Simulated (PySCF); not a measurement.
**ECD: `InChI=1S/C4H11NOSi/c1-7(5)4-2-3-6-4/h4,7H,2-3,5H2,1H3/t4-,7-/m0/s1`**

Geometry (Å), atoms numbered from 1 in this order:
```xyz
18

C    -2.3491    0.8281    0.1271
Si   -1.0511   -0.3757   -0.5546
N    -0.8477   -1.6213    0.6202
C     0.6696    0.4369   -0.6660
C     1.3697    0.8350    0.6399
C     2.3815   -0.2469    0.2704
O     1.6750   -0.5788   -0.9211
H    -3.3199    0.3472    0.1809
H    -2.0974    1.1740    1.1248
H    -2.4527    1.7009   -0.5091
H    -1.4188   -0.8089   -1.9143
H    -1.6474   -2.1597    0.9136
H    -0.0474   -2.2256    0.5120
H     0.7314    1.2095   -1.4387
H     1.7623    1.8487    0.6712
H     0.7988    0.6328    1.5422
H     3.3951    0.1061    0.0508
H     2.4390   -1.0960    0.9591
```

The calculation used PySCF, TDDFT wB97X-D/def2-SVPD circular dichroism and optical rotation, one conformer, gas phase. Geometry: GFN2-xTB.

The molecule is flexible and this is one conformer; a measurement averages over conformers. States above about 8.6 eV (minus the energy of the highest occupied orbital) lie near or above the ionisation threshold and depend on the basis.

**Question.** What are the CIP labels of the stereocentres?

**Answer.** Si2 S, C4 S.

**Question.** List the lowest 16 singlet excitations with oscillator and rotatory strengths.

**Answer.** Rotatory strengths R in 10⁻⁴⁰ esu² cm², velocity form and length form (origin at the centre of mass); f in length form.
| state | E (eV) | λ (nm) | f | R (velocity) | R (length) | main |
| --- | --- | --- | --- | --- | --- | --- |
| 1 | 6.40 | 194 | 0.003 | +7.5 | +6.8 | HOMO→LUMO+1 0.73 |
| 2 | 6.77 | 183 | 0.013 | +15.9 | +15.6 | HOMO−1→LUMO 0.38, HOMO→LUMO 0.31 |
| 3 | 7.04 | 176 | 0.025 | -11.9 | -12.4 | HOMO→LUMO 0.37, HOMO→LUMO+2 0.32 |
| 4 | 7.29 | 170 | 0.012 | -20.4 | -19.1 | HOMO→LUMO+3 0.52, HOMO→LUMO+2 0.18 |
| 5 | 7.61 | 163 | 0.049 | +13.7 | +13.6 | HOMO−1→LUMO+1 0.62, HOMO−1→LUMO 0.10 |
| 6 | 7.67 | 162 | 0.010 | +15.0 | +15.1 | HOMO→LUMO+2 0.29, HOMO→LUMO+3 0.19 |
| 7 | 7.95 | 156 | 0.010 | -5.7 | -5.1 | HOMO→LUMO+4 0.50, HOMO→LUMO+6 0.24 |
| 8 | 8.17 | 152 | 0.026 | -15.6 | -13.5 | HOMO→LUMO+6 0.25, HOMO→LUMO+4 0.21 |
| 9 | 8.22 | 151 | 0.061 | -8.2 | -7.3 | HOMO−1→LUMO+3 0.31, HOMO→LUMO+5 0.27 |
| 10 | 8.33 | 149 | 0.007 | -8.0 | -8.3 | HOMO→LUMO+6 0.20, HOMO→LUMO+5 0.18 |
| 11 | 8.50 | 146 | 0.025 | +28.1 | +27.6 | HOMO−2→LUMO+1 0.37, HOMO−1→LUMO+6 0.08 |
| 12 | 8.54 | 145 | 0.002 | +0.5 | 0.0 | HOMO−2→LUMO+1 0.19, HOMO−1→LUMO+5 0.11 |
| 13 | 8.61 | 144 | 0.023 | +34.4 | +33.0 | HOMO−3→LUMO+1 0.62 |
| 14 | 8.69 | 143 | 0.041 | +32.1 | +30.0 | HOMO→LUMO+7 0.33, HOMO−1→LUMO+8 0.18 |
| 15 | 8.73 | 142 | 0.044 | -17.0 | -17.2 | HOMO→LUMO+7 0.19, HOMO−1→LUMO+3 0.18 |
| 16 | 8.84 | 140 | 0.008 | -14.7 | -14.6 | HOMO−1→LUMO+4 0.25 |

Among the states computed, the strongest CD band (largest |R|) is state 13. The largest dissymmetry factor in size, g = 4R/(D+G), with D and G the electric and magnetic dipole strengths, is -0.023 for state 16 (velocity form, f = 0.009), among bands with |R| over 0.5. The mirror image has the same energies and oscillator strengths and all R with the opposite sign.

Time and hardware: the PySCF run behind this (18 atoms in its input) needed 1.9 min (wall time) on one thread of Arm Neoverse V1, with a peak memory of 1.1 GiB. The host was shared with other jobs.
